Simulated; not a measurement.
Results of a calculation; reference values are marked as such.
Species: the mercury ion Hg4+. Configuration: [Xe] 4f14 5d6 6p2 (not the ground configuration).

Code: a radial shooting solver on a logarithmic mesh with Libxc functionals. Model: scalar-relativistic Kohn-Sham, SCAN, spin-polarised, spherical densities, finite nucleus; open shells are filled with parallel spins first (spin-orbit coupling, left out, can overturn this in heavy ions); meta-GGA in the generalised Kohn-Sham scheme; Fermi nuclear charge, rms radius 5.4648 fm.

Energy parts (eV):
| part | energy |
|---|---|
| total | -533752.51 |
| kinetic | 598873.43 |
| electron-nucleus | -1324676.99 |
| Hartree | 202106.69 |
| exchange-correlation | -10055.63 |

Orbitals (lengths in bohr, moments of r in powers of bohr; <r^-3> diverges for s and p1/2; r(max) is where P^2 peaks):
| orbital | occ. | eigenvalue (eV) | <r> | r(max) | <r^-3> |
|---|---|---|---|---|---|
| 1s up | 1 | -83300.90 | 0.01659 | 0.01022 | - |
| 1s down | 1 | -83300.83 | 0.01659 | 0.01022 | - |
| 2s up | 1 | -14846.44 | 0.06990 | 0.05910 | - |
| 2s down | 1 | -14846.11 | 0.06990 | 0.05910 | - |
| 2p up | 3 | -12810.08 | 0.06328 | 0.04906 | 26800 |
| 2p down | 3 | -12809.73 | 0.06328 | 0.04906 | 26800 |
| 3s up | 1 | -3585.060 | 0.1805 | 0.1665 | - |
| 3s down | 1 | -3584.895 | 0.1805 | 0.1665 | - |
| 3p up | 3 | -2993.379 | 0.1821 | 0.1662 | 6165 |
| 3p down | 3 | -2993.170 | 0.1821 | 0.1662 | 6165 |
| 3d up | 5 | -2369.076 | 0.1651 | 0.1356 | 758.1 |
| 3d down | 5 | -2368.729 | 0.1651 | 0.1357 | 758.1 |
| 4s up | 1 | -844.8144 | 0.3990 | 0.3757 | - |
| 4s down | 1 | -844.2022 | 0.3990 | 0.3758 | - |
| 4p up | 3 | -649.8888 | 0.4250 | 0.3955 | 1492 |
| 4p down | 3 | -649.3268 | 0.4249 | 0.3957 | 1491 |
| 4d up | 5 | -417.6531 | 0.4487 | 0.4026 | 161.6 |
| 4d down | 5 | -416.9865 | 0.4484 | 0.4028 | 161.6 |
| 5s up | 1 | -184.5672 | 0.8959 | 0.8268 | - |
| 5s down | 1 | -180.5732 | 0.8907 | 0.8219 | - |
| 4f up | 7 | -161.2035 | 0.4820 | 0.3669 | 31.73 |
| 4f down | 7 | -160.3267 | 0.4800 | 0.3668 | 31.87 |
| 5p up | 3 | -131.2348 | 1.016 | 0.9232 | 269.2 |
| 5p down | 3 | -126.7228 | 1.009 | 0.9199 | 274.7 |
| 5d up | 5 | -68.8189 | 1.288 | 1.106 | 20.51 |
| 5d down | 1 | -63.7978 | 1.277 | 1.096 | 21.03 |
| 6p up | 2 | -39.7126 | 2.366 | 2.188 | 49.54 |

The highest occupied level is 6p up at -39.713 eV. Summed over all electrons, <r^2> = 40.98 bohr^2, which gives a Langevin (diamagnetic) susceptibility term of -32.5 x 10^-6 cm^3/mol.

Empty levels of this run are not shown, since the potential may be unsettled where no density lies.

The run behind this took 0.37 s (wall time) on one thread (processor not recorded).
